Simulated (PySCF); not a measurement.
## Multinuclear NMR of C$_{5}$H$_{8}$O$_{2}$

Bonds (- single, = double, # triple, : aromatic): C1-O2 1.421 Å, O2-C3 1.344 Å, C3=O4 1.205 Å, C3-C5 1.481 Å, C5-C6 1.509 Å, C6-C7 1.485 Å, C7-C5 1.510 Å. C1 carries H8, H9, H10; C5 carries H11; C6 carries H12, H13; C7 carries H14, H15. H13, H15 are cis to C3 on the ring; H12, H14 are trans to C3 on the ring.

Level of theory: coordinates at the GFN2-xTB level, PBE0/pcSseg-1 with gauge-including orbitals, in PySCF 2.14.0 with density-fitted response routines (in vacuum, averaged over atoms made equivalent by symmetry, fast rotation or ring inversion, one conformer, no relativistic terms).

Q: Where does 17O resonate?

A: 
| atoms | environment | σ (ppm) | δ (ppm) |
| --- | --- | --- | --- |
| O4 | ester carbonyl oxygen | -60.3 | 321.6 |
| O2 | ester alkoxy oxygen | 141.7 | 137.7 |

Shieldings were converted by a linear fit to measured shifts: 17O (scatter 10.7 ppm rms, 12.2 ppm with the 3 outliers that the fit left out vs liquid water, solution or neat liquid). Occasional misses reach two or three times the rms, and more in compound classes unlike the fitted ones.

On a 500 MHz spectrometer 17O resonates near 67.8 MHz, so 1 ppm is 67.8 Hz.

Cost: the PBE0/pcSseg-1 NMR shielding run behind this (15 atoms in its input) took 14 s (wall time) on one thread (processor not recorded).
